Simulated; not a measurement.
Species: Mt. Configuration: [Rn] 5f14 6d7 7s2 (a chosen configuration; the ground configuration is not known). Method: scalar-relativistic Kohn-Sham, PBEsol, spin-unpolarised, spherical densities, finite nucleus; Fermi nuclear charge, rms radius 6.02 fm (estimated from 0.836 A^(1/3) + 0.57 fm); computed with a radial shooting solver on a logarithmic mesh with Libxc functionals.

Unscreened Slater integrals over Kohn-Sham orbitals (cm^-1).

integral,value
"F0(6d,6d)",100640
"F2(6d,6d)",52057
"F4(6d,6d)",34309
"F0(6d,7s)",82880
"G2(6d,7s)",30546
"F0(6d,5f)",128790
"F2(6d,5f)",36096
"F4(6d,5f)",17618
"G1(6d,5f)",12732
"G3(6d,5f)",11105
"G5(6d,5f)",8855.8
"F0(6d,6p)",119400
"F2(6d,6p)",55875
"G1(6d,6p)",61008
"G3(6d,6p)",38191
"F0(7s,7s)",73841
"F0(7s,5f)",94928
"G3(7s,5f)",3746.8
"F0(7s,6p)",90872
"G1(7s,6p)",9651.7
"F0(5f,5f)",255720
"F2(5f,5f)",129850
"F4(5f,5f)",86309
"F6(5f,5f)",64027
"F0(5f,6p)",183730
"F2(5f,6p)",74791
"G2(5f,6p)",37812
"G4(5f,6p)",29743
"F0(6p,6p)",156860
"F2(6p,6p)",85855

Derived for the open shells (J is the average intra-shell exchange parameter used in DFT+U). 6d: Racah B = F2/49 - 5 F4/441 = 673.4 cm^-1, C = 35 F4/441 = 2723 cm^-1, C/B = 4.04, F4/F2 = 0.659, J = (F2 + F4)/14 = 6169 cm^-1.

Cost: the calculation behind this took 0.29 s on one thread (processor not recorded).
